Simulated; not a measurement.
Consider the formal exchange of groups at a B–Al bond: `[CH3][AlH][BH]S` + `CCBr` → `CC(Br)BS` + `[CH3][AlH2]`.

Computed with an electronic-structure code on PBE0-D4/def2-TZVP structures; ΔE is electronic, products minus reactants. CCSD(T)/CBS is the MP2 limit (def2-TZVPP, def2-QZVPP) plus CCSD(T) − MP2 in def2-TZVPP, frozen cores. This one scheme is used for every species. For Br outer-core shells are correlated without core-valence functions, which leaves a few kJ/mol of doubt a bond. Scalar relativity is left out up to krypton. Each species was taken in one conformer, which may not be the lowest.

`[CH3][AlH][BH]S`:

Z-matrix (Å, degrees):
```
C
Al 1 1.957
H 1 1.096 2 110.0
H 1 1.095 2 110.8 3 -117.0
H 1 1.092 2 113.8 3 120.9
B 2 2.117 1 122.5 3 -114.6
H 2 1.597 1 117.9 3 64.0
S 6 1.769 2 126.7 1 89.3
H 6 1.200 2 123.9 1 -90.2
H 8 1.346 6 102.3 2 0.5
```

`CCBr`:

Cartesian coordinates in Å:
```
C 0.073 0.047 0.804
C -0.210 0.086 -0.674
Br 1.007 -1.068 -1.668
H -0.629 0.705 1.326
H 1.087 0.387 1.022
H -0.043 -0.962 1.203
H -0.076 1.079 -1.098
H -1.209 -0.274 -0.916
```

`CC(Br)BS`:

```xyz
11

C     0.153   -0.069    1.277
C    -0.743   -0.055    0.067
Br   -1.503    1.756   -0.208
B    -0.163   -0.237   -1.380
S     1.550   -0.113   -1.836
H    -0.400    0.166    2.188
H     0.968    0.651    1.188
H     0.587   -1.068    1.390
H    -1.628   -0.673    0.222
H    -0.902   -0.489   -2.282
H     2.082    0.129   -0.625
```

`[CH3][AlH2]`:

```xyz
7

C     0.400   -0.660   -0.454
Al   -0.478    0.793    0.507
H     1.248   -0.316   -1.052
H     0.797   -1.388    0.265
H    -0.287   -1.206   -1.106
H     0.339    2.084    0.947
H    -2.018    0.693    0.893
```

```
          species  HF/CBS(def2) energy (Eh)
`[CH3][AlH][BH]S`                -705.56522
           `CCBr`               -2651.15842
       `CC(Br)BS`               -3074.01442
    `[CH3][AlH2]`                -282.71559
```

(1) Work out ΔE.

Largest T1 diagnostic among the species: 0.014.

Results:

(1) ΔE = (-3074.01442) + (-282.71559) − (-705.56522) − (-2651.15842) = -0.00637 Eh = -16.7 kJ/mol. CCSD(T)/CBS gives -26.1 kJ/mol.

In def2-TZVPP, CCSD(T) changes the Hartree–Fock value by −9.7 kJ/mol (the triples alone add −2.2 kJ/mol) and MP2 changes it by −18.6 kJ/mol. The D4 term adds −10.1 kJ/mol with B3LYP and −5.4 kJ/mol with PBE0; it sums over pairs of atoms, weighted by their polarisabilities, and B3LYP, whose exchange is more repulsive, gets the larger term.

B3LYP here is the variant with VWN-RPA as its local correlation; programs differ in this.

Wall-clock times of runs on species here (7 to 11 atoms): PBE0-D4/def2-TZVPP single point (4 runs), 1.2 to 3.2 s each on 2 to 4 threads; MP2/def2-QZVPP single point (3 runs), 18 to 22 s each on 2 to 4 threads; PBE0-D4/def2-TZVP relaxation (4 runs), 4.3 s to 1.8 min each on 2 to 4 threads; CCSD(T)/def2-TZVPP single point (4 runs), 6 to 74 s each on 2 to 4 threads; PBE0-D4/def2-TZVP vibrational analysis (3 runs), 36 s to 1.9 min each on 2 threads; CCSD(T)/def2-QZVPP single point, 6.2 min on 2 threads. They ran on AMD EPYC 9R14 or Intel Xeon 6975P-C (where recorded). Some hosts were shared, and the program was a development build.
